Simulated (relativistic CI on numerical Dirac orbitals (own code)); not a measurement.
## Line list: Electric-dipole lines, Cf⁹³⁺

Computed by Dirac-Coulomb-Breit CI, KLI orbitals optimised for each configuration, QED by a radiative potential, unscaled Slater integrals (own radial code, finite nucleus).

Configuration list (outside the closed core 1s2): 2s2 2p, 2s 2p2, 2p3, 2s2 3s, 2s2 3p, 2p2 3s, 2s2 3d, 2p2 3p, 2p2 3d, 2s 2p 3s, 2s 2p 3p, 2s 2p 3d, 2s2 4s, 2s2 4p, 2s2 4d, 2s2 4f. Levels of other configurations are missing.

```csv
λ vac (nm),Lower,Upper,A (s⁻¹),log gf,S velocity/length
0.05355,2s 2p2 4P_3/2 [4],2s 2p 3d 4D°_3/2 [67],4.25e+15,-0.14,0.99
0.05357,2s 2p2 4P_3/2 [4],2s 2p 3d 4D°_5/2 [66],2.51e+15,-0.19,1.00
0.05359,2s2 2p 2P°_1/2 [1],2s2 3d 2D_3/2 [27],5.43e+15,-0.03,1.00
0.05362,2s 2p2 2D_3/2 [6],2s 2p 3d 2F°_5/2 [74],5.25e+15,0.13,1.00
0.05364,2s 2p2 2D_5/2 [5],2s 2p 3d 2F°_7/2 [68],5.45e+15,0.27,1.00
0.05367,2s 2p2 2D_5/2 [5],2s 2p 3d 4D°_5/2 [66],2.84e+15,-0.13,0.99
0.05368,2p3 2D°_5/2 [13],2p2 3d 2F_7/2 [121],5.34e+15,0.27,1.00
0.05383,2s 2p2 4P_1/2 [2],2s 2p 3d 4D°_1/2 [35],6.94e+15,-0.22,0.99
0.05384,2s 2p2 4P_1/2 [2],2s 2p 3d 2P°_3/2 [34],6.38e+15,0.05,0.99
0.05392,2p3 2P°_3/2 [8],2p2 3d 2D_3/2 [98],6.00e+15,0.02,0.99
0.05393,2p3 2P°_3/2 [8],2p2 3d 2D_5/2 [97],6.92e+15,0.26,0.99
0.06918,2s 2p2 4P_5/2 [9],2s 2p 3d 4D°_7/2 [86],6.70e+15,0.58,1.00
0.06919,2s2 2p 2P°_3/2 [3],2s2 3d 2D_5/2 [36],5.08e+15,0.34,1.00
0.06919,2p3 2P°_3/2 [15],2p2 3d 2D_5/2 [132],3.49e+15,0.18,1.00
0.06922,2s 2p2 4P_5/2 [9],2s 2p 3d 2D°_5/2 [85],3.01e+15,0.11,0.99
0.06929,2s 2p2 4P_3/2 [4],2s 2p 3d 4P°_5/2 [37],4.53e+15,0.29,1.00
0.06930,2s 2p2 2P_3/2 [11],2s 2p 3d 2D°_5/2 [101],7.25e+15,0.50,1.00
0.06931,2s 2p2 2D_5/2 [5],2s 2p 3d 2F°_7/2 [38],5.08e+15,0.47,1.00
0.06943,2p3 2P°_3/2 [15],2p2 3d 2P_3/2 [131],7.32e+15,0.33,0.99
0.06944,2p3 2P°_3/2 [15],2p2 3d 2D_5/2 [130],6.47e+15,0.45,1.00
0.06946,2p3 4S°_3/2 [12],2p2 3d 2D_5/2 [107],5.88e+15,0.41,1.00
0.06950,2p3 2D°_5/2 [13],2p2 3d 2F_7/2 [108],8.10e+15,0.67,1.00
0.06971,2p3 2P°_3/2 [8],2p2 3d 2D_5/2 [43],5.03e+15,0.34,1.00
0.06972,2s 2p2 2D_3/2 [6],2s 2p 3d 2F°_5/2 [40],3.97e+15,0.24,1.00
0.06980,2p3 2P°_1/2 [14],2p2 3d 2D_3/2 [109],4.97e+15,0.16,0.99
0.19588,2s2 3d 2D_3/2 [27],2s2 4f 2F°_5/2 [84],1.15e+15,0.60,0.99
0.20258,2s2 2p 2P°_3/2 [3],2s 2p2 2P_3/2 [11],3.73e+14,-0.04,1.02
0.20349,2s2 2p 2P°_1/2 [1],2s 2p2 2D_3/2 [6],2.42e+14,-0.22,1.03
0.20402,2s2 3d 2D_5/2 [36],2s 2p 3d 2F°_7/2 [100],6.94e+14,0.54,1.02
0.20652,2s2 3d 2D_5/2 [36],2s2 4f 2F°_7/2 [95],6.09e+14,0.49,0.98
```

Terms are leading LS components. Brackets give the number of a level in order of energy, since labels repeat. The list gives strong lines, with weight on those to low levels. Levels whose partners in the same complex of configurations lie outside the list can be far off, and so can their lines. Rates are taken at the computed energies, electric ones in the length gauge. A velocity-to-length ratio far from 1 marks an uncertain rate.

At this charge energies of transitions that change n are usually good to better than 1 %, and those within a shell (Δn = 0) to a few per cent.

LS names give the leading component of a level, which can be under half, so a name can repeat, a term be missing and a line seem to break the LS rules.

Cost: the run behind this needed 0.69 s on one thread (processor not recorded).
